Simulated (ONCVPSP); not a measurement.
## An odd input for ONCVPSP 4.0.1 (arsenic (As))

Command:

```bash
oncvpsp.x < As.dat > As.out
```

Input:

```
# ATOM AND REFERENCE CONFIGURATION
# atsym  z   nc   nv     iexc    psfile
  As 33.00    6    2  -116133      upf
#
#   n    l    f
    1    0    2.00
    2    0    2.00
    2    1    6.00
    3    0    2.00
    3    1    6.00
    3    2   10.00
    4    0    2.00
    4    1    1.00
#
# PSEUDOPOTENTIAL AND OPTIMIZATION
# lmax
    1
#
#   l,   rc,      ep,       ncon, nbas, qcut
    0    1.60    0.00    4   14    3.90
    1    1.45    0.00    5    9    6.00
#
# LOCAL POTENTIAL
# lloc, lpopt,  rc(5),   dvloc0
    4    5    1.15    0.00
#
# VANDERBILT-KLEINMAN-BYLANDER PROJECTORs
# l, nproj, debl
    0    2    1.80
    1    2    2.50
#
# MODEL CORE CHARGE
# icmod, fcfact, rcfact
    3    3.50    1.00
#
# LOG DERIVATIVE ANALYSIS
# epsh1, epsh2, depsh
   -3.00    5.00    0.02
#
# OUTPUT GRID
# rlmax, drl
    6.00    0.01
#
# TEST CONFIGURATIONS
# ncnf
    4
# nvcnf
#   n    l    f
    2
    4    0    2.00
    4    1    3.00
#
    2
    4    0    2.00
    4    1    2.00
#
    2
    4    0    2.00
    4    1    0.00
#
    2
    4    0    1.00
    4    1    3.00
#
```

This is an input that runs to its end, with one change: nbas of l = 0 set to 14. The unchanged file is no sound one. Note: ghosts flagged at negative energy: p at -115.7 eV; GHOST(+) flagged for s at 45.4 eV. A true bound ghost makes a file unfit for plane-wave use.

Question: How does the run end?

Answer: The program refuses the input: "test_data: must have ncon+3 <= nbas <= ncon+5, l= 0".

```
ONCVPSP  (Optimized Norm-Conservinng Vanderbilt PSeudopotential)
scalar-relativistic version 4.0.1

test_data: must have ncon+3 <= nbas <= ncon+5, l=   0
 for nproj=2
ERROR: test_data found   1 ERROR; stopping
```
